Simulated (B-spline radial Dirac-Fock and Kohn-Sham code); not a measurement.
Pu⁴⁹⁺: scattering cross sections and density moments

System: plutonium as Pu⁴⁹⁺, configuration [Kr] 4d9.

Calculated with an atomic code on a B-spline grid, using configuration-average Dirac-Fock orbitals.

| Property | Result |
| --- | --- |
| Sum of ⟨r⟩ | 8.096 bohr |
| Sum of ⟨r²⟩ | 2.221 bohr² |
| Sum of ⟨1/r⟩ | 730.78 per bohr |
| Langevin diamagnetic susceptibility | -1.76 × 10⁻⁶ cm³/mol |
| Lamb shielding (α²/3)Σ⟨1/r⟩ | 12970 ppm |

Coherent scattering is the Thomson cross section weighted by f₀², without anomalous dispersion; incoherent scattering is Klein-Nishina weighted by S. The Lamb formula is the non-relativistic shielding expression. Electron correlation is left out. A dash stands where the photon energy is too low for the approximation behind that column; near and below the binding energies the other columns are rough too.

```
hν (keV)  coherent (b)  incoherent (b)  incoherent per electron (b)
  8.0478          1166               –                            –
      10          1086               –                            –
 17.4793         776.8           5.056                        0.112
      20         690.1           5.919                        0.132
      30         453.3           8.847                        0.197
      50         242.5           12.44                        0.277
     100         85.44           15.42                        0.343
     200         26.70           15.42                        0.343
```
